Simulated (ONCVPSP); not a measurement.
californium (Cf) ONCV: all-electron and pseudo phase curves

ONCVPSP 4.0.1 input, shortened (lines: element, Z, core and valence counts, functional; n l f; lmax; l rc ep ncon nbas qcut; lloc lpopt rc5 dvloc0; l nproj debl; icmod fcfact rcfact), PBE, fully relativistic:

```
  Cf 98.00   13    4        4      upf
    1    0    2.00
    2    0    2.00
    2    1    6.00
    3    0    2.00
    3    1    6.00
    3    2   10.00
    4    0    2.00
    4    1    6.00
    4    2   10.00
    4    3   14.00
    5    0    2.00
    5    1    6.00
    5    2   10.00
    5    3   10.00
    6    0    2.00
    6    1    6.00
    7    0    0.50
    3
    0    1.85    0.00    3    6    5.00
    1    1.65    0.00    4    9    4.90
    2    1.70    0.04    4    8    6.20
    3    1.65    0.00    5   10   12.20
    3    5    1.65    0.00
    0    2    3.10
    1    2    2.90
    2    3    1.10
    3    0    2.00
    0    0.00    0.00
```

Open shells are filled in proportion to 2j + 1.

In the d channel the program set the typed energies aside and used 0.050, 1.150, 2.250 Ha (j = l + 1/2; the other j can differ).

The phase is arctan(r·R′/R) of the radial function R(r), unwrapped; energies in Ha, scanned from -4 to 5 Ha. A pole is an energy at which the radial function vanishes at the test radius. The pseudo phase is shifted by a multiple of π to meet the all-electron one at the reference energy, and phase errors are pseudo minus all-electron; the curves can meet again beyond the range given. Levels narrower than the energy grid can be missing from the lists of poles.

| channel | radius (bohr) | reference energy (Ha) | poles, all-electron | poles, pseudo | unbroken range about the reference energy with phases within 0.05 rad | phase error 1 Ha above the reference energy (rad) |
| --- | --- | --- | --- | --- | --- | --- |
| s | 1.87 | -0.45 | -1.80 | -1.80 | the whole range | -0.000 |
| p3/2 | 1.67 | -1.16 | 1.61 | -0.05, 1.61 | below -0.1 | -0.003 |
| p1/2 | 1.67 | -1.64 | 0.13 | 0.13, 3.35 | below 3.2 | -0.000 |
| d5/2 | 1.72 | 0.05 | 3.82 | 3.82 | the whole range | +0.000 |
| d3/2 | 1.72 | 0.05 | 3.48 | 3.48 | the whole range | +0.000 |
| f7/2 | 1.67 | -0.50 | 0.10 | 0.07 | -0.7 to 1.6 | +0.002 |
| f5/2 | 1.67 | -0.56 | -0.00 | 0.07 | not even at the reference energy | +0.032 |

Note: ghosts flagged at negative energy: s at -175.8 eV, d5/2 at -116.8 eV, d3/2 at -121.2 eV, p3/2 at -1.68 eV; GHOST(+) flagged for p1/2 at 91.2 eV, d5/2 at 293.2 eV, d3/2 at 304.6 eV. A true bound ghost makes a file unfit for plane-wave use. The potential misses its own reference levels by up to 0.9 eV.

Phases in the s channel:

```json
{"E (Ha)": "-3.98", "all-electron": "1.098", "pseudo": "1.098"}
{"E (Ha)": "-3.50", "all-electron": "0.834", "pseudo": "0.834"}
{"E (Ha)": "-3.02", "all-electron": "-0.190", "pseudo": "-0.190"}
{"E (Ha)": "-2.54", "all-electron": "-1.223", "pseudo": "-1.223"}
{"E (Ha)": "-2.06", "all-electron": "-1.497", "pseudo": "-1.497"}
{"E (Ha)": "-1.58", "all-electron": "-1.617", "pseudo": "-1.618"}
{"E (Ha)": "-1.10", "all-electron": "-1.699", "pseudo": "-1.699"}
{"E (Ha)": "-0.62", "all-electron": "-1.773", "pseudo": "-1.773"}
{"E (Ha)": "-0.14", "all-electron": "-1.859", "pseudo": "-1.859"}
{"E (Ha)": "0.34", "all-electron": "-1.984", "pseudo": "-1.984"}
{"E (Ha)": "0.82", "all-electron": "-2.209", "pseudo": "-2.210"}
{"E (Ha)": "1.30", "all-electron": "-2.710", "pseudo": "-2.717"}
{"E (Ha)": "1.78", "all-electron": "-3.561", "pseudo": "-3.577"}
{"E (Ha)": "2.26", "all-electron": "-4.099", "pseudo": "-4.112"}
{"E (Ha)": "2.74", "all-electron": "-4.334", "pseudo": "-4.345"}
{"E (Ha)": "3.22", "all-electron": "-4.455", "pseudo": "-4.465"}
{"E (Ha)": "3.70", "all-electron": "-4.529", "pseudo": "-4.540"}
{"E (Ha)": "4.18", "all-electron": "-4.579", "pseudo": "-4.591"}
{"E (Ha)": "4.66", "all-electron": "-4.616", "pseudo": "-4.630"}
```

The ONCVPSP run behind this took 11 s (wall time) on one thread (processor not recorded). The command was `oncvpspr.x < Cf.dat > Cf.out`.
